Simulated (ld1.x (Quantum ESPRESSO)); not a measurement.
# Pseudopotential generation for tellurium (Te): ultrasoft, LDA (PZ), scalar-relativistic.

The input file (ld1.x (Quantum ESPRESSO) 7.5):

```
&input
   title='Te', zed=52., rel=1, dft='PZ', iswitch=3,
   config='[Kr] 4d10 5s2 5p3',
   nld=2, rlderiv=2.30, eminld=-4.0, emaxld=5.0, deld=0.02
 /
 &inputp
   pseudotype=3, tm=.true., lloc=-1, rcloc=2.00,
   nlcc=.true.,
   which_augfun='PSQ', rmatch_augfun=1.50,
   file_pseudopw='Te.UPF', file_wfcaegen='ae.wfc', file_wfcncgen='nc.wfc', file_beta='beta', file_chi='chi', file_wfcusgen='us.wfc'
 /
4
5S  1  0   2.00   0.00  1.65  2.10  0.0
5S  1  0   0.00   0.05  1.65  2.10  0.0
5P  2  1   3.00   0.00  1.35  1.60  0.0
5P  2  1   0.00   3.15  1.35  1.60  0.0
 &test
   configts(1)='5s2 5p3'
 /
```

Command:

```bash
ld1.x < Te.in > Te.out
```

Resulting log (shortened: banner, matrices, multipoles, cross overlaps and the repeated all-electron block are left out):

```
[... start of the log left out ...]

     ------------------------ End of All-electron run ------------------------

     --------------------- Generating US pseudopotential ---------------------

      Generating local potential from pseudized AE potential:
      Matching radius rcloc =   2.0000

      Local pseudo, rcloc= 2.011 Estimated cut-off energy=     5.94 Ry

      Computing core charge for nlcc:

       r > 1.51 : true rho core
       r < 1.51 : rho core = a sin(br)/r    a=   6.02  b=   1.79

      Integrated core pseudo-charge :   6.48
      Wfc-us  5S rcutus= 2.114  Estimated cut-off energy=    10.70 Ry
      Wfc-us  5S rcutus= 2.114  Estimated cut-off energy=    15.12 Ry
      Wfc-us  5P rcutus= 1.606  Estimated cut-off energy=    26.72 Ry
      Wfc-us  5P rcutus= 1.606  Estimated cut-off energy=    32.02 Ry

     Q pseudized with Bessel functions
     Expected ecutrho=     128.4243 due to l1=  1   l2=  1

       Warning: n=2, l=1 expected 0 nodes, found 1
       Setting wfc to zero for this iteration
       (This warning will only be printed once per wavefunction)

       Zero norm: self consistency problem; state:  2 (l=  1, j=0.0)

 %%%%%%%%%%%%%%%%%%%%%%%%%%%%%%%%%%%%%%%%%%%%%%%%%%%%%%%%%%%%%%%%%%%%%%%%%%%%%%
     Error in routine chargeps (1):
     negative rho
 %%%%%%%%%%%%%%%%%%%%%%%%%%%%%%%%%%%%%%%%%%%%%%%%%%%%%%%%%%%%%%%%%%%%%%%%%%%%%%

     stopping ...
```

The run stopped because the pseudo-density turned negative during the self-consistent test, most likely because a state had been found with a wrong node count and its wave set to zero before.

The run took about 0.64 s on one core of a shared server CPU.
